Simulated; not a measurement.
Pu3+, configuration [Rn] 5f5.

Method: non-relativistic Kohn-Sham, SCAN, spin-polarised, spherical densities, point nucleus; open shells are filled with parallel spins first (spin-orbit coupling, left out, can overturn this in heavy ions); meta-GGA in the generalised Kohn-Sham scheme; relativity is left out, which matters for an element this heavy; computed with a radial shooting solver on a logarithmic mesh with Libxc functionals.

Energy parts (Ry):
| part | energy |
|---|---|
| total | -54026.2809 |
| kinetic | 54015.7901 |
| electron-nucleus | -127993.9024 |
| Hartree | 20855.7194 |
| exchange-correlation | -903.8881 |

Orbitals (lengths in bohr, moments of r in powers of bohr):
| orbital | occ. | eigenvalue (Ry) | <r> |
|---|---|---|---|
| 1s up | 1 | -7729.977 | 0.01609 |
| 1s down | 1 | -7729.977 | 0.01609 |
| 2s up | 1 | -1349.729 | 0.06723 |
| 2s down | 1 | -1349.721 | 0.06723 |
| 2p up | 3 | -1306.529 | 0.05670 |
| 2p down | 3 | -1306.525 | 0.05670 |
| 3s up | 1 | -344.8297 | 0.1671 |
| 3s down | 1 | -344.7873 | 0.1671 |
| 3p up | 3 | -323.4425 | 0.1585 |
| 3p down | 3 | -323.4004 | 0.1584 |
| 3d up | 5 | -283.5758 | 0.1373 |
| 3d down | 5 | -283.5366 | 0.1373 |
| 4s up | 1 | -89.82573 | 0.3547 |
| 4s down | 1 | -89.80735 | 0.3547 |
| 4p up | 3 | -79.82503 | 0.3540 |
| 4p down | 3 | -79.80239 | 0.3540 |
| 4d up | 5 | -61.26328 | 0.3499 |
| 4d down | 5 | -61.23061 | 0.3498 |
| 4f up | 7 | -35.69794 | 0.3351 |
| 4f down | 7 | -35.64293 | 0.3350 |
| 5s up | 1 | -21.22163 | 0.7301 |
| 5s down | 1 | -20.99472 | 0.7287 |
| 5p up | 3 | -17.29709 | 0.7599 |
| 5p down | 3 | -17.05237 | 0.7584 |
| 5d up | 5 | -10.43692 | 0.8405 |
| 5d down | 5 | -10.15745 | 0.8393 |
| 5f up | 5 | -2.67131 | 1.174 |
| 6s up | 1 | -4.51372 | 1.608 |
| 6s down | 1 | -4.40081 | 1.637 |
| 6p up | 3 | -3.39857 | 1.784 |
| 6p down | 3 | -3.29559 | 1.813 |

The highest occupied level is 5f up at -36.345 eV. The spin density at the nucleus is -0.245 e/bohr^3 (1s 0.004, 2s -0.459, 3s -0.971, 4s 0.435, 5s -3.885, 6s 4.630). Spin moment in Bohr magnetons: 5. Virial ratio -V/T = 2.00019.

Empty levels of this run are not shown, since the potential may be unsettled where no density lies.

The calculation behind this needed 0.27 s of wall time on one thread (processor not recorded).
